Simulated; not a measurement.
Input (B3LYP-D3(BJ)/def2-TZVP):

Input:
```yaml
crystal:
  periodic: [false, false, false]
  atoms:
    - {symbol: Sr, position_ang: [0.92487390, -0.33539488, -0.50886123]}
    - {symbol: F, position_ang: [1.04934460, 1.48586023, -1.34935517]}
    - {symbol: O, position_ang: [-0.81570948, -0.22184815, 0.67685840]}
    - {symbol: H, position_ang: [-1.14154102, -0.94481307, 1.21448834]}
basis:
  gaussian:
    orbitals: def2-TZVP
hamiltonian:
  xc: b3lyp
  dispersion: d3bj
relax: {f_tol: 0.002, max_steps: 150}
```

End of the output:

```
these checks for a lower state are left out or cut short: starts, cluster_reference, orbital_swaps, neighbouring_geometries, increment
integrals: 0.03 GiB planned
664 factors; their error is unknown
mean field: 0.24 GiB planned
mean field -5621.79690534 eV, -206.5972256804 hartree, gradient 5.2e-6 eV, S^2 0.000000; 0 other end points of the search recorded, 0 dependent functions left out
the calculation of the forces begins
reference -5621.79716951 eV, -206.5972353885 hartree; 14, 14 occupied and 87, 87 virtual orbitals, 664 factors
relax step   9: F+E_penalty+E_count = -5621.86961670 eV  Δ(F+E_penalty+E_count) = -6.534e-4 eV  max|allowed force component| = 2.464e-2 eV/Å  Δτ_max = 0.0188 Å  (29 SCF iters, accepted)
these checks for a lower state are left out or cut short: starts, cluster_reference, orbital_swaps, neighbouring_geometries, increment
integrals: 0.03 GiB planned
664 factors; their error is unknown
mean field: 0.24 GiB planned
mean field -5621.79713830 eV, -206.5972342414 hartree, gradient 5.4e-6 eV, S^2 0.000000; 0 other end points of the search recorded, 0 dependent functions left out
the calculation of the forces begins
reference -5621.79740255 eV, -206.5972439525 hartree; 14, 14 occupied and 87, 87 virtual orbitals, 664 factors
relax step  10: F+E_penalty+E_count = -5621.86993500 eV  Δ(F+E_penalty+E_count) = -3.183e-4 eV  max|allowed force component| = 4.714e-2 eV/Å  Δτ_max = 0.0254 Å  (28 SCF iters, accepted)
these checks for a lower state are left out or cut short: starts, cluster_reference, orbital_swaps, neighbouring_geometries, increment
integrals: 0.03 GiB planned
664 factors; their error is unknown
mean field: 0.24 GiB planned
mean field -5621.79718931 eV, -206.5972361161 hartree, gradient 5.3e-6 eV, S^2 0.000000; 0 other end points of the search recorded, 0 dependent functions left out
the calculation of the forces begins
reference -5621.79745356 eV, -206.5972458272 hartree; 14, 14 occupied and 87, 87 virtual orbitals, 664 factors
relax step  11: F+E_penalty+E_count = -5621.86998391 eV  Δ(F+E_penalty+E_count) = -4.891e-5 eV  max|allowed force component| = 3.667e-3 eV/Å  Δτ_max = 0.0034 Å  (30 SCF iters, accepted)
these checks for a lower state are left out or cut short: starts, cluster_reference, orbital_swaps, neighbouring_geometries, increment
integrals: 0.03 GiB planned
664 factors; their error is unknown
mean field: 0.24 GiB planned
mean field evaluation 96: about -5621.7972 eV, gradient 2.0e-5 eV
mean field -5621.79719380 eV, -206.5972362810 hartree, gradient 2.0e-5 eV, S^2 0.000000; 0 other end points of the search recorded, 0 dependent functions left out
the calculation of the forces begins
reference -5621.79745805 eV, -206.5972459923 hartree; 14, 14 occupied and 87, 87 virtual orbitals, 664 factors
relax step  12: F+E_penalty+E_count = -5621.86998409 eV  Δ(F+E_penalty+E_count) = -1.812e-7 eV  max|allowed force component| = 1.666e-3 eV/Å  Δτ_max = 0.0007 Å  (21 SCF iters, accepted)
integrals: 0.03 GiB planned
664 factors; their error is unknown
mean field: 0.24 GiB planned
mean field -5621.79719380 eV, -206.5972362810 hartree, gradient 1.9e-5 eV, S^2 0.000000; 1 other end points of the search recorded, 0 dependent functions left out
the calculation of the forces begins
reference -5621.79745805 eV, -206.5972459923 hartree; 14, 14 occupied and 87, 87 virtual orbitals, 664 factors
Total energy: -5621.87024835 eV, -206.5999209863 hartree
Atom 0 at     0.858764    -0.127929    -0.549658 Å, force    -0.001551    -0.000579     0.001361 eV/Å
Atom 1 at     1.317827     1.683302    -1.621014 Å, force    -0.000153    -0.000344     0.000247 eV/Å
Atom 2 at    -0.699214    -0.747736     0.815109 Å, force     0.001557     0.001251    -0.001666 eV/Å
Atom 3 at    -1.460410    -0.823833     1.388693 Å, force     0.000147    -0.000328     0.000058 eV/Å
Dipole moment:     0.460278    -0.913642     0.047465 e Å
```
